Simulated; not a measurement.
Pa V, 87 electrons, occupied as [Rn] 5f1.

All-electron calculation, scalar-relativistic Kohn-Sham, PBE, spin-polarised, spherical densities, finite nucleus; open shells are filled with parallel spins first (spin-orbit coupling, left out, can overturn this in heavy ions); Fermi nuclear charge, rms radius 5.6995 fm. Program: a radial shooting solver on a logarithmic mesh with Libxc functionals.

Energy parts (Ry):
| part | energy |
|---|---|
| total | -54376.2382 |
| kinetic | 63585.9127 |
| electron-nucleus | -137083.1105 |
| Hartree | 20043.5297 |
| exchange-correlation | -922.5701 |

Orbitals (lengths in bohr, moments of r in powers of bohr; <r^-3> diverges for s and p1/2; r(90%) holds 90 % of the orbital's charge):
| orbital | occ. | eigenvalue (Ry) | <r^-3> | r(90%) | <1/r> |
|---|---|---|---|---|---|
| 1s down | 1 | -8299.944 | - | 0.0257 | 120.2 |
| 1s up | 1 | -8299.944 | - | 0.0257 | 120.2 |
| 2s up | 1 | -1547.872 | - | 0.0910 | 28.33 |
| 2s down | 1 | -1547.872 | - | 0.0910 | 28.33 |
| 2p up | 3 | -1292.092 | 45340 | 0.0885 | 23.82 |
| 2p down | 3 | -1292.092 | 45340 | 0.0885 | 23.82 |
| 3s up | 1 | -391.4444 | - | 0.221 | 10.46 |
| 3s down | 1 | -391.4378 | - | 0.221 | 10.46 |
| 3p up | 3 | -320.1912 | 10950 | 0.231 | 9.182 |
| 3p down | 3 | -320.1844 | 10950 | 0.231 | 9.182 |
| 3d up | 5 | -257.1027 | 1229 | 0.217 | 8.530 |
| 3d down | 5 | -257.0974 | 1229 | 0.217 | 8.530 |
| 4s up | 1 | -101.0931 | - | 0.466 | 4.559 |
| 4s down | 1 | -101.0887 | - | 0.466 | 4.558 |
| 4p up | 3 | -77.79042 | 2861 | 0.506 | 4.023 |
| 4p down | 3 | -77.78680 | 2860 | 0.506 | 4.023 |
| 4d up | 5 | -53.90942 | 291.9 | 0.539 | 3.634 |
| 4d down | 5 | -53.90552 | 291.9 | 0.539 | 3.634 |
| 4f up | 7 | -28.46989 | 64.76 | 0.562 | 3.287 |
| 4f down | 7 | -28.46356 | 64.76 | 0.562 | 3.287 |
| 5s up | 1 | -24.43824 | - | 0.962 | 2.044 |
| 5s down | 1 | -24.41554 | - | 0.962 | 2.046 |
| 5p up | 3 | -17.28200 | 665.6 | 1.09 | 1.767 |
| 5p down | 3 | -17.25082 | 667.1 | 1.09 | 1.769 |
| 5d up | 5 | -9.63216 | 55.07 | 1.31 | 1.463 |
| 5d down | 5 | -9.59123 | 55.25 | 1.31 | 1.464 |
| 6s up | 1 | -5.99725 | - | 2.08 | 0.8908 |
| 6s down | 1 | -5.95143 | - | 2.09 | 0.8891 |
| 6p up | 3 | -4.18292 | 120.8 | 2.51 | 0.7318 |
| 6p down | 3 | -4.14626 | 119.6 | 2.51 | 0.7292 |
| 5f up | 1 | -2.81318 | 5.630 | 2.17 | 0.9428 |
| 5f down | 0 | -2.76808 | 5.612 | 2.18 | 0.9406 |
| 6d up | 0 | -2.37382 | 7.349 | 3.44 | 0.5329 |
| 6d down | 0 | -2.35188 | 7.224 | 3.45 | 0.5297 |
| 7s up | 0 | -2.19858 | - | 4.30 | 0.4149 |
| 7s down | 0 | -2.18426 | - | 4.32 | 0.4138 |

The highest occupied level is 5f up at -38.275 eV. Spin moment in Bohr magnetons: 1. The spin density at the nucleus is -3.161 e/bohr^3 (1s 0.011, 2s -0.216, 3s -1.965, 4s 1.944, 5s -9.417, 6s 6.482). The electron density at the nucleus is 6.298e+06 e/bohr^3 (large components only). For comparison, the ionisation energy in NIST's Atomic Spectra Database is 44.3 eV (theoretical). In exact Kohn-Sham theory the highest level is minus the ionisation energy, but local and semilocal functionals leave it too shallow, through self-interaction and a potential that decays too fast; potentials with the right tail come closer. Summed over all electrons, <r^2> = 47.49 bohr^2, which gives a Langevin (diamagnetic) susceptibility term of -37.6 x 10^-6 cm^3/mol. The density falls to 0.001 e/bohr^3 at r = 3.46 bohr.

Cost: the calculation behind this took 0.33 s (wall time) on one thread (processor not recorded).
